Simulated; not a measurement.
A relaxation, step by step

CH$_{4}$ClGaO, singlet, PBE0-D4/def2-TZVP. Settings:

```yaml
hamiltonian: {xc: pbe0, dispersion: d4}
relax: {f_tol: 0.005, max_steps: 200}
```

Start, a step off a saddle point along its unstable mode:

Ga1  (-0.748, -0.656, 0.586)
Cl2  (1.437, -1.593, 0.520)
O3  (-0.989, 0.020, -1.066)
C4  (0.061, 0.828, -0.519)
H5  (1.024, -0.114, 0.152)
H6  (-1.530, -1.176, 1.789)
H7  (-0.225, 1.867, -0.315)
H8  (0.971, 0.823, -1.147)
(Å)

```tsv
step	energy less the last (meV)	largest force component (eV/Å)
1	3202.6	1.554
2	2838.4	2.436
3	2009.0	2.427
4	1300.7	1.593
5	803.2	0.927
6	430.1	0.534
7	238.9	0.526
8	133.7	0.617
9	49.1	0.298
10	11.0	0.124
11 (rejected trial)	13.2	0.205
12	2.3	0.031
13	1.4	0.050
14	1.4	0.058
15	0.7	0.039
16	0.3	0.009
17	0.2	0.049
18	0.1	0.017
19	0.0	0.002
20	0.0	0.002
21 (rejected trial)	0.0	0.011
22	0.0	0.002
```

Step 6, positions (Å) and forces (eV/Å):

| atom | x | y | z | Fx | Fy | Fz |
| --- | --- | --- | --- | --- | --- | --- |
| Ga1 | -0.646 | -1.063 | 0.638 | -0.534 | -0.355 | 0.049 |
| Cl2 | 1.249 | -2.032 | 0.757 | 0.222 | -0.237 | 0.109 |
| O3 | -0.813 | -0.038 | -0.815 | 0.460 | 0.398 | 0.449 |
| C4 | 0.259 | 0.902 | -0.626 | -0.410 | 0.015 | -0.467 |
| H5 | 1.006 | 0.521 | 0.080 | 0.387 | 0.136 | -0.159 |
| H6 | -1.689 | -1.228 | 1.765 | -0.053 | -0.056 | -0.011 |
| H7 | -0.112 | 1.843 | -0.211 | -0.122 | 0.107 | -0.113 |
| H8 | 0.745 | 1.095 | -1.588 | 0.049 | -0.009 | 0.142 |

Step 18, positions (Å) and forces (eV/Å):

| atom | x | y | z | Fx | Fy | Fz |
| --- | --- | --- | --- | --- | --- | --- |
| Ga1 | -0.704 | -1.158 | 0.815 | 0.003 | 0.014 | -0.008 |
| Cl2 | 1.268 | -1.912 | 1.190 | -0.005 | 0.002 | 0.000 |
| O3 | -0.782 | 0.315 | -0.156 | 0.014 | -0.010 | 0.004 |
| C4 | 0.328 | 1.000 | -0.686 | -0.002 | 0.009 | -0.002 |
| H5 | 1.286 | 0.548 | -0.403 | -0.010 | 0.005 | -0.005 |
| H6 | -1.978 | -1.840 | 1.350 | -0.001 | -0.002 | 0.001 |
| H7 | 0.318 | 2.036 | -0.331 | 0.001 | -0.017 | -0.006 |
| H8 | 0.264 | 1.012 | -1.779 | 0.001 | 0.000 | 0.017 |

Step 19, positions (Å) and forces (eV/Å):

```csv
atom,x,y,z,Fx,Fy,Fz
Ga1,-0.704,-1.158,0.816,-0.001,0.000,0.000
Cl2,1.268,-1.910,1.196,0.000,0.000,0.001
O3,-0.781,0.312,-0.159,0.002,0.000,0.000
C4,0.328,1.000,-0.687,-0.001,-0.001,0.000
H5,1.286,0.545,-0.410,0.000,0.000,-0.001
H6,-1.978,-1.841,1.349,0.000,0.000,0.000
H7,0.321,2.033,-0.326,0.000,0.000,0.000
H8,0.261,1.018,-1.779,0.000,0.001,0.000
```

Last step (22):

Ga1  (-0.704, -1.158, 0.816)
Cl2  (1.268, -1.900, 1.212)
O3  (-0.781, 0.308, -0.165)
C4  (0.328, 0.998, -0.689)
H5  (1.285, 0.534, -0.426)
H6  (-1.979, -1.843, 1.346)
H7  (0.329, 2.026, -0.313)
H8  (0.253, 1.034, -1.781)
(Å)

Hardware: 4 CPU threads of an Arm Neoverse V1, shared host. Wall time about 93 s.
